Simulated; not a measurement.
Reactions of CH$_{8}$N$_{2}$Si, SMILES `NCN[SiH3]`.

Computed with an electronic-structure code on PBE0-D4/def2-TZVP structures; ΔE is electronic, products minus reactants. CBS: MP2 limit from def2 TZ/QZ plus the TZ coupled-cluster correction, frozen cores. This one scheme is used for every species, atoms too. Functionals use def2-TZVPP. Open shells (•) are unrestricted, without spin–orbit coupling. Spin–orbit coupling would lower the free atoms: a little for C, Si. Bonds to Ge are less sure, by a few kJ/mol each and by 10 to 20 or more in all where they break to atoms, as the def2 sets lack core-valence functions. Scalar relativity is left out up to krypton. One conformer a species, not always the lowest.

| reaction | ωB97M-V (kJ/mol) | PBE0-D4 (kJ/mol) | CCSD(T)/CBS(def2) (kJ/mol) |
| --- | --- | --- | --- |
| `NCN[SiH3]` + `BNC` → `BN(C)CN` + `N[SiH3]` | -11 | -10 | -12 |
| `NCN[SiH3]` + `C[NH][GeH3]` → `C[N]([SiH3])[GeH3]` + `NCN` | -10 | -9 | -11 |
| `NCN[SiH3]` + `N#CO` → `N#COCN` + `N[SiH3]` | -24 | -22 | -21 |
| `NCN[SiH3]` + PH₃ → `[SiH3]P` + `NCN` | 28 | 16 | 25 |
| `NCN[SiH3]` + H–F → `FCN[SiH3]` + NH₃ | -17 | -12 | -7 |
| `NCN[SiH3]` + `[CH3][Al]([F])[SH]` → `[CH3][Al]([F])[S][SiH3]` + `NCN` | -15 | -22 | -16 |
| `NCN[SiH3]` + `[F][AlH][SH]` → `[F][AlH][S][SiH3]` + `NCN` | -14 | -21 | -16 |
| `NCN[SiH3]` → `[CH2]N`• + `[NH][SiH3]`• | 379 | 369 | 386 |
| `NCN[SiH3]` → C• + 8 H• + 2 N• + Si• | 4094 | 4062 | 4077 |
| `NCN[SiH3]` → `NCN` + `[SiH2]` | 276 | 288 | 281 |

Largest T1 diagnostic: 0.016, for `[CH2]N`•.

Wall times of runs on species here (2 to 14 atoms): PBE0-D4/def2-TZVPP single point (21 runs), 0.15 to 20 s each; wB97M-V/def2-TZVPP single point (21 runs), 0.55 to 39 s each; CCSD(T)/def2-TZVPP single point (21 runs), 0.25 s to 8.2 min each; PBE0-D4/def2-TZVP vibrational analysis (18 runs), 0.9 s to 9.5 min each. They ran on 2 to 4 threads of various AMD EPYC and Arm Neoverse processors (where recorded). Some hosts were shared, so the times are rough. The program was a development build.
